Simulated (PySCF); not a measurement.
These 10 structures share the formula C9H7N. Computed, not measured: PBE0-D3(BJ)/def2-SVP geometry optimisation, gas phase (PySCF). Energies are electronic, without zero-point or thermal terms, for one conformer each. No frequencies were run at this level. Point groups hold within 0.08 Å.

Question: Rank from lowest to highest electronic energy at this level (kcal/mol).
A. `[CH:1]#[C:2][C:3]#[C:4][CH2:5][n:6]1[cH:7][cH:8][cH:9][cH:10]1` with C4–C5–N6–C7 86°
B. `N#Cc1ccc2c(c1)CC2`
C. `[N:1]#[C:2]/[CH:3]=[CH:4]/[c:5]1[cH:6][cH:7][cH:8][cH:9][cH:10]1` with C3–C4–C5–C6 0° (phenylvinylnitrile)
D. `N#CC1=C[C@H]2C=C[C@@H]1C=C2`
E. `c1ccc2cccc-2nc1`
F. `c12c(cccc2)cncc1`
G. `c1cncc2cccc-2c1`
H. `C1=CC=C2N=CC=CC2=C1`
I. `[N:1]#[C:2]/[CH:3]=[CH:4]\[c:5]1[cH:6][cH:7][cH:8][cH:9][cH:10]1` with C3–C4–C5–C6 2°
J. `[CH2:1]=[CH:2][c:3]1[cH:4][cH:5][c:6]([C:7]#[N:8])[cH:9][cH:10]1` with C1–C2–C3–C4 175° (4-cyanostyrene)

Answer: H (0.0), F (1.1), C (30.8), I (30.9), J (32.4), B (38.2), G (38.4), E (41.1), D (68.0), A (107.2).

As drawn, the highest has a C≡C bond, which the lowest lacks. Neighbours under 2.5 kcal/mol apart (c1ccc2ncccc2c1 and c1ccc2cnccc2c1; N#C/C=C/c1ccccc1 and N#C/C=C\c1ccccc1; N#C/C=C\c1ccccc1 and C=Cc1ccc(C#N)cc1; N#Cc1ccc2c(c1)CC2 and c1cncc2cccc-2c1) can change places with a better method, another conformer or zero-point energy. N#C/C=C/c1ccccc1 and N#C/C=C\c1ccccc1 are stereoisomers, 0.1 kcal/mol apart in the conformers taken.

```tsv
SMILES	E (Eh)	E rel (kcal/mol)	dipole (D)	point group	A, B, C (MHz)
c1ccc2ncccc2c1	-401.18808	0.0	2.00	Cs	3156, 1273, 907.1
c1ccc2cnccc2c1	-401.18625	1.1	2.50	Cs	3205, 1240, 894.3
N#C/C=C/c1ccccc1	-401.13892	30.8	5.21	Cs	5115, 606.3, 542.1
N#C/C=C\c1ccccc1	-401.13877	30.9	4.06	–	3143, 869.7, 681.3
C=Cc1ccc(C#N)cc1	-401.13637	32.4	4.77	near Cs	4994, 709.7, 621.5
N#Cc1ccc2c(c1)CC2	-401.12724	38.2	5.20	Cs	3854, 887.1, 727.8
c1cncc2cccc-2c1	-401.12693	38.4	1.75	Cs	2918, 1275, 887.4
c1ccc2cccc-2nc1	-401.12258	41.1	2.23	Cs	2860, 1305, 896.3
N#CC1=C[C@H]2C=C[C@@H]1C=C2	-401.07966	68.0	4.55	Cs	2822, 1129, 1121
C#CC#CCn1cccc1	-401.01722	107.2	1.63	Cs	3583, 575.9, 558.1
```

Question: As an exercise, what shares would exp(−E/RT) give at 1000 K from these electronic energies alone (no entropy, no degeneracies)?

Answer: RT = 1.987 kcal/mol: c1ccc2ncccc2c1 64.0 %, c1ccc2cnccc2c1 36.0 %, N#C/C=C/c1ccccc1 under 0.1 %, N#C/C=C\c1ccccc1 under 0.1 %, C=Cc1ccc(C#N)cc1 under 0.1 %, N#Cc1ccc2c(c1)CC2 under 0.1 %, c1cncc2cccc-2c1 under 0.1 %, c1ccc2cccc-2nc1 under 0.1 %, N#CC1=C[C@H]2C=C[C@@H]1C=C2 under 0.1 %, C#CC#CCn1cccc1 under 0.1 %.

Time and hardware: 10 timed runs behind this (PBE0-D3(BJ)/def2-SVP geometry optimisation; inputs of 17 atoms) took 43 s to 2.6 min of wall time each (median 61 s), on one thread of AMD EPYC 9R45 or Arm Neoverse V2 (where recorded). Some hosts were shared with other jobs.
